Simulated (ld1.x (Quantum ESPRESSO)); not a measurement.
Pseudopotential generation for curium: PAW, LDA (PZ), fully relativistic.

curium, PAW, made with ld1.x (Quantum ESPRESSO) 7.5 (LDA (PZ), fully relativistic). Core [Rn], reference 5f7 6d1 7s2 7p0. Waves: 7s (bound): rcut 3.45, rcutus 3.65 bohr; 7s channel at 4.8 Ry: rcut 3.45, rcutus 3.65 bohr; 7p (bound, empty): rcut 3.90, rcutus 4.60 bohr; 7p channel at 0.25 Ry: rcut 3.90, rcutus 4.60 bohr; 6d (bound): rcut 2.20, rcutus 2.90 bohr; 6d channel at 0.45 Ry: rcut 2.20, rcutus 2.90 bohr; 5f (bound): rcut 1.00, rcutus 1.20 bohr; 5f channel at 0.2 Ry: rcut 1.00, rcutus 1.20 bohr. Local part: all-electron potential smoothed inside 1.15 bohr (lloc = -1). Core correction: a·sin(br)/r model core, default radius (core density twice the valence density). Augmentation charge: PSQ, radius 1.00 bohr.

Open shells are filled in proportion to 2j + 1 (rel_dist='average').

All-electron outer shells of the reference configuration (LDA (PZ), scalar-relativistic, ld1.x):

| shell | level (eV) | outermost node (bohr) | outermost maximum (bohr) |
| --- | --- | --- | --- |
| 6s | -56.28 | 0.71 | 1.23 |
| 6p | -26.10 | 0.82 | 1.49 |
| 5f | -6.92 | 0.40 | 0.91 |
| 7s | -4.71 | 1.60 | 3.23 |
| 6d | -2.18 | 0.98 | 2.25 |
| 7p | -1.18 | 2.06 | 4.76 |

Calculated quality:

* Largest excitation error: -2064 meV (all-electron minus pseudo) for 5f6 6d0 7s0 7p0, out of 7 test configurations
* Density cutoff estimated by the generator: 690 Ry

The ghost test of this file was not conclusive.

Generation and tests took about 9 s on one core of a shared server CPU.
